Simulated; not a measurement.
`[CH3][Nb]([F])(=[S])[Cl]` + H₂O → `[CH3][Nb]([OH])([F])=[S]` + HCl at 500 K and 1 bar (formal hydrolysis of the Nb–Cl bond).

Program: an electronic-structure code. Geometries: PBE0-D4/def2-TZVP. ΔE: electronic, gas phase. CBS: MP2 limit from def2 TZ/QZ plus the TZ coupled-cluster correction, frozen cores. This one scheme is used for every species. Elements past krypton have def2 core potentials. For Nb outer-core shells are correlated without core-valence functions, which leaves a few kJ/mol of doubt a bond. Each species was taken in one conformer, which may not be the lowest.

```
                   species  CCSD(T)/CBS energy (Eh)  H − E (kJ/mol)  S (J/(mol·K))
`[CH3][Nb]([F])(=[S])[Cl]`              -1054.29499           152.8          437.6
                       H₂O                -76.37941            73.2          206.3
`[CH3][Nb]([OH])([F])=[S]`               -670.28419           186.9          437.3
                       HCl               -460.38127            32.5          201.9
```

H − E and S are ideal-gas, rigid-rotor, harmonic terms from PBE0-D4/def2-TZVP, for one conformer and one mirror image of each species. 1 Eh = 2625.50 kJ/mol, R = 8.31446 J/(mol·K).

**Question.** By hand: ΔE, ΔH, ΔS and ΔG.

**Answer.** ΔE = (-670.28419) + (-460.38127) − (-1054.29499) − (-76.37941) = 0.00894 Eh = 23.5 kJ/mol. Δ(H − E) = 186.9 + 32.5 − 152.8 − 73.2 = -6.6, so ΔH = 16.9 kJ/mol. ΔS = 437.3 + 201.9 − 437.6 − 206.3 = -4.7 J/(mol·K). ΔG = 16.9 − 500 × (-4.7)/1000 = 19.2 kJ/mol.

**Question.** By hand: the equilibrium constant, and the temperature at which ΔG would vanish if ΔH and ΔS stayed fixed.

**Answer.** log₁₀ K = −ΔG/(RT ln 10) = -2.0. ΔH and −TΔS have one sign here, so there is no such temperature.

The number of gas molecules stays the same, so ΔS is small and ΔH decides. A doubt of 5 kJ/mol in ΔE shifts log₁₀ K by 0.5 here. Other conformers and mirror images would add mixing entropy, several J/(mol·K) or more a flexible species. These are equilibria of isolated gas molecules and say nothing of rates. Largest T1 diagnostic: 0.023 (customary marks: 0.02 for closed shells, 0.045 for open ones).

ΔS is within the doubt of such terms, so its sign, and with it that verdict, could turn.

Wall-clock times of runs on species here (2 to 9 atoms): PBE0-D4/def2-TZVP relaxation (4 runs), 0.65 to 27 s each; PBE0-D4/def2-TZVP vibrational analysis (4 runs), 0.8 s to 2.2 min each. They ran on 2 to 4 threads of Arm Neoverse V1 (where recorded). Some hosts were shared, and the program was a development build.
